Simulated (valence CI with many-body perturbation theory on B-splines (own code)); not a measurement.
**Forbidden lines of Ac XLVIII**

Method: relativistic CI+MBPT: six valence electrons over a frozen Dirac-Fock core [Kr], a basis of 7 s, 7 p, 8 d, 6 f, 4 g, 1 h functions for each j, with the one-electron correlation potential Σ1, the two-electron term Σ2, the three-electron term Σ3, Breit, model QED; selected CI, second order for the rest, scaled by the run's own slope (own B-spline code, finite nucleus).

The last digits are not significant, and no measured levels were compared; by estimate large intervals hold to a few tenths of a per cent, small ones and those within an open d or f shell to about a per cent. Among the levels kept, up to 700 cm⁻¹ of a level comes from second order outside the variational space, and about a tenth of that is noise between levels of different J, which matters for small intervals. The list stops below the first excitations out of the core. Only levels of the ground parity were solved; by the run's estimate the other parity begins above the list, which can be wrong where configurations are misplaced.

Lines 1 to 50 of 108 in falling wavelength, among levels below 174.07 eV, chosen from the decays that carry over 1 % of a level's rate. Wavelengths and rates use the calculated energies. Electric multipoles are in the length gauge with retardation, E1 and E2 with the static RPA response of the core. M1 uses the relativistic operator with retardation. S is in atomic units (e²a₀⁴ for E2 and M2, e²a₀⁶ for E3), for M1 in squared Bohr magnetons. Weak lines are less certain than strong ones. Lines between different terms over intervals too small for the method are left out, as are lines whose strength nearly cancels. The highest levels of a list are the least certain.

Levels are named by their leading jj configuration (3d3/2^4 stands for four electrons in 3d with j = 3/2), which in mixed levels can hold well under half, so a name can repeat and another be missing. Letters in brackets count levels of one name in rising energy.

```tsv
λ vac (nm)	Upper	Lower	Type	A (s⁻¹)	S (a.u.)
333.2	(4d3/2^4 4d5/2^2) J=2	(4d3/2^4 4d5/2^2) J=4	E2	6.99e-03	1.28e-02
176.7	(4d3/2^3 4d5/2^3) J=4 [b]	(4d3/2^3 4d5/2^3) J=3 [b]	M1	3.43e+02	6.30e-01
171.4	(4d3/2^3 4d5/2^3) J=2 [b]	(4d3/2^3 4d5/2^3) J=3 [b]	M1	1.09e+03	1.02e+00
131.3	(4d3/2^4 4d5/2^2) J=0	(4d3/2^4 4d5/2^2) J=2	E2	2.77e+00	9.63e-03
120.6	(4d3/2^3 4d5/2^3) J=0	(4d3/2^3 4d5/2^3) J=1 [a]	M1	6.87e+03	4.47e-01
112.0	(4d3/2^3 4d5/2^3) J=4 [b]	(4d3/2^3 4d5/2^3) J=5	M1	7.76e+02	3.64e-01
81.04	(4d3/2^3 4d5/2^3) J=4 [b]	(4d3/2^3 4d5/2^3) J=4 [a]	M1	2.24e+03	3.97e-01
76.91	(4d3/2^3 4d5/2^3) J=2 [b]	(4d3/2^3 4d5/2^3) J=3 [a]	M1	5.04e+03	4.25e-01
45.83	(4d3/2^2 4d5/2^4) J=0 [b]	(4d3/2^2 4d5/2^4) J=1	M1	2.58e+04	9.22e-02
39.97	(4d3/2^2 4d5/2^4) J=2 [a]	(4d3/2^3 4d5/2^3) J=1 [b]	M1	2.63e+04	3.12e-01
38.24	(4d3/2^2 4d5/2^4) J=0 [a]	(4d3/2^3 4d5/2^3) J=1 [b]	M1	7.09e+04	1.47e-01
37.85	(4d3/2^3 4d5/2^3) J=1 [a]	(4d3/2^4 4d5/2^2) J=0	M1	1.50e+05	9.04e-01
36.65	(4d3/2^2 4d5/2^4) J=4 [a]	(4d3/2^3 4d5/2^3) J=4 [b]	M1	2.61e+04	4.28e-01
36.11	(4d3/2^2 4d5/2^4) J=3 [a]	(4d3/2^3 4d5/2^3) J=3 [c]	M1	2.31e+04	2.82e-01
35.70	(4d3/2^2 4d5/2^4) J=3 [a]	(4d3/2^3 4d5/2^3) J=2 [b]	M1	5.04e+04	5.94e-01
34.28	(4d3/2^2 4d5/2^4) J=5	(4d3/2^3 4d5/2^3) J=4 [b]	M1	1.40e+05	2.31e+00
33.01	(4d3/2^2 4d5/2^4) J=2 [a]	(4d3/2^3 4d5/2^3) J=3 [b]	M1	2.53e+04	1.69e-01
31.82	(4d3/2^2 4d5/2^4) J=3 [b]	(4d3/2^3 4d5/2^3) J=2 [b]	M1	4.22e+04	3.53e-01
31.65	(4d3/2^2 4d5/2^4) J=3 [b]	(4d3/2^3 4d5/2^3) J=4 [b]	M1	2.40e+05	1.97e+00
31.45	(4d3/2^2 4d5/2^4) J=1	(4d3/2^3 4d5/2^3) J=2 [b]	M1	2.08e+05	7.21e-01
31.16	(4d3/2^3 4d5/2^3) J=3 [a]	(4d3/2^4 4d5/2^2) J=2	M1	2.89e+05	2.27e+00
30.90	(4d3/2^2 4d5/2^4) J=1	(4d3/2^3 4d5/2^3) J=1 [b]	M1	2.23e+05	7.33e-01
30.45	(4d3/2 4d5/2^5) J=3	(4d3/2^2 4d5/2^4) J=4 [c]	M1	2.45e+05	1.79e+00
30.41	(4d3/2^2 4d5/2^4) J=4 [b]	(4d3/2^3 4d5/2^3) J=3 [c]	M1	4.20e+04	3.95e-01
30.36	(4d3/2^2 4d5/2^4) J=4 [a]	(4d3/2^3 4d5/2^3) J=3 [b]	M1	6.77e+04	6.32e-01
29.96	(4d3/2^2 4d5/2^4) J=4 [b]	(4d3/2^3 4d5/2^3) J=4 [b]	M1	1.14e+04	1.02e-01
29.85	(4d3/2^2 4d5/2^4) J=2 [b]	(4d3/2^3 4d5/2^3) J=2 [b]	M1	3.31e+04	1.63e-01
29.54	(4d3/2^2 4d5/2^4) J=3 [a]	(4d3/2^3 4d5/2^3) J=3 [b]	M1	8.72e+04	5.83e-01
29.53	(4d3/2 4d5/2^5) J=2	(4d3/2^2 4d5/2^4) J=2 [c]	M1	1.55e+05	7.41e-01
29.38	(4d3/2^3 4d5/2^3) J=1 [a]	(4d3/2^4 4d5/2^2) J=2	M1	1.11e+06	3.13e+00
29.36	(4d3/2^2 4d5/2^4) J=2 [b]	(4d3/2^3 4d5/2^3) J=1 [b]	M1	1.66e+04	7.79e-02
28.94	(4d3/2^2 4d5/2^4) J=3 [a]	(4d3/2^3 4d5/2^3) J=2 [a]	M1	2.36e+05	1.49e+00
28.93	(4d3/2^2 4d5/2^4) J=1	(4d3/2^3 4d5/2^3) J=0	M1	2.81e+05	7.57e-01
28.80	(4d3/2 4d5/2^5) J=3	(4d3/2^2 4d5/2^4) J=2 [c]	M1	3.97e+05	2.46e+00
28.50	(4d3/2^3 4d5/2^3) J=3 [a]	(4d3/2^4 4d5/2^2) J=4	M1	8.09e+05	4.86e+00
28.16	(4d3/2^2 4d5/2^4) J=2 [a]	(4d3/2^3 4d5/2^3) J=1 [a]	M1	5.34e+05	2.21e+00
28.11	(4d3/2^3 4d5/2^3) J=4 [a]	(4d3/2^4 4d5/2^2) J=4	M1	9.80e+05	7.26e+00
27.62	(4d3/2^2 4d5/2^4) J=4 [a]	(4d3/2^3 4d5/2^3) J=5	M1	2.58e+05	1.82e+00
27.29	(4d3/2^2 4d5/2^4) J=0 [a]	(4d3/2^3 4d5/2^3) J=1 [a]	M1	2.51e+06	1.89e+00
27.09	(4d3/2^3 4d5/2^3) J=1 [b]	(4d3/2^4 4d5/2^2) J=0	M1	4.38e+05	9.69e-01
26.84	(4d3/2^2 4d5/2^4) J=3 [b]	(4d3/2^3 4d5/2^3) J=3 [b]	M1	4.77e+05	2.39e+00
26.69	(4d3/2^2 4d5/2^4) J=2 [a]	(4d3/2^3 4d5/2^3) J=3 [a]	M1	1.72e+06	6.05e+00
26.44	(4d3/2^2 4d5/2^4) J=5	(4d3/2^3 4d5/2^3) J=6	M1	5.71e+05	4.31e+00
26.40	(4d3/2^2 4d5/2^4) J=2 [c]	(4d3/2^3 4d5/2^3) J=3 [c]	M1	4.89e+05	1.67e+00
26.34	(4d3/2^2 4d5/2^4) J=3 [b]	(4d3/2^3 4d5/2^3) J=2 [a]	M1	3.16e+05	1.50e+00
26.25	(4d3/2^2 4d5/2^4) J=5	(4d3/2^3 4d5/2^3) J=5	M1	2.92e+05	2.15e+00
26.18	(4d3/2^2 4d5/2^4) J=2 [c]	(4d3/2^3 4d5/2^3) J=2 [b]	M1	5.59e+05	1.86e+00
26.08	(4d3/2^2 4d5/2^4) J=1	(4d3/2^3 4d5/2^3) J=2 [a]	M1	2.03e+05	4.00e-01
25.94	(4d3/2^3 4d5/2^3) J=2 [a]	(4d3/2^4 4d5/2^2) J=2	M1	6.41e+05	2.08e+00
25.93	(4d3/2 4d5/2^5) J=2	(4d3/2^2 4d5/2^4) J=2 [b]	M1	3.74e+05	1.21e+00
```

Time and hardware: the calculation behind this took 20 min on one thread of Intel Xeon at 2.3 GHz. The host was shared with other jobs, which can slow a run.
